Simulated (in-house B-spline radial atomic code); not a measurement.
Configurations of Am3+, with energies counted from [Rn] 5f6. Computed with a B-spline radial code for spherical atoms: Dirac-Hartree-Fock, average of configuration, Fermi nucleus of rms radius 5.9048 fm. Energies include first-order Breit, QED and recoil terms.

Occupations are held fixed; configurations that lie above the ionisation limit could autoionise.

```
                 configuration  E - E(ref) (eV)  highest orbital  its <r> (bohr)
                  [Rn] 5f5 5g1           25.058            5g7/2           6.809
                 [Rn] 5f5 10p1            28.33           10p3/2              15
                  [Rn] 5f5 7g1           29.329            7g7/2           15.72
                  [Rn] 5f5 8g1           30.376            8g7/2           21.31
[Xe] 4f14 5d9 5f6 6s2 6p6 10g1           148.53           10g7/2           34.75
```

Problem. Order these further configurations by energy, lowest first.
A. [Rn] 5f5 9g1
B. [Rn] 5f5 8p1
C. [Xe] 4f14 5d9 5f6 6s2 6p6 7g1
D. [Rn] 5f5 9p1
E. [Xe] 4f14 5d9 5f6 5g1 6s2 6p6

Solution. B (21.914 eV), D (26.047 eV), A (31.095 eV), E (141.98 eV), C (146.25 eV).

Problem. How far above the reference does [Xe] 4f14 5d10 5f6 6s2 6p5 8d1 lie?

Solution. 45.959 eV; its least bound orbital is 8d5/2 with <r> = 8.818 bohr.

Cost: 12 timed runs behind this needed 1.7 to 7 s of wall time each (median 2.1 s), on one thread (processor not recorded).
